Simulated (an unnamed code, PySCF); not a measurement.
System: C₄, charge 0, multiplicity 3. 
Geometry from a B3LYP-D3(BJ)/def2-TZVP (unnamed code) optimisation:
```xyz
4

C      0.0000     0.0000    -1.9483
C      0.0000     0.0000    -0.6434
C      0.0000     0.0000     0.6434
C      0.0000     0.0000     1.9483
```
Charge 0, spin multiplicity 3.

Total electronic energies in hartree. Cores are frozen in MP2, double hybrids, RPA and coupled cluster. Open shells: UHF or UKS. Spin-orbit coupling is left out. No relativistic terms. CBS(X,Y): correlation extrapolated as X^-3; Hartree-Fock from the larger set. The bracket is a focal-point correction in the basis named.

The UHF reference is spin-contaminated (<S^2> 0.23 over the pure value in the largest basis).  The program attaches cautions to coupled-cluster runs of this state: large difference.

```csv
level,program,energy (Eh)
PBE0/STO-3G,unnamed code,-149.97234
PBE0-D4/def2-TZVPD,unnamed code + dftd4,-151.94903
r2SCAN0/def2-TZVPD,unnamed code,-152.02506
MN15-D3(BJ)/def2-TZVPD,PySCF + dftd3,-151.95316
MP2/aug-cc-pVDZ,unnamed code,-151.61296
MP2/cc-pVTZ,unnamed code,-151.71978
CCSD/aug-cc-pVDZ,unnamed code,-151.65528
CCSD(T)/cc-pVDZ,PySCF,-151.66370
"RI-MP2/CBS(aug-cc-pVTZ,aug-cc-pVQZ)+[CCSD(T)-MP2]/aug-cc-pVTZ",unnamed code,-151.8555
```

Totals of different functionals don't rank their quality; only differences between species are comparable.
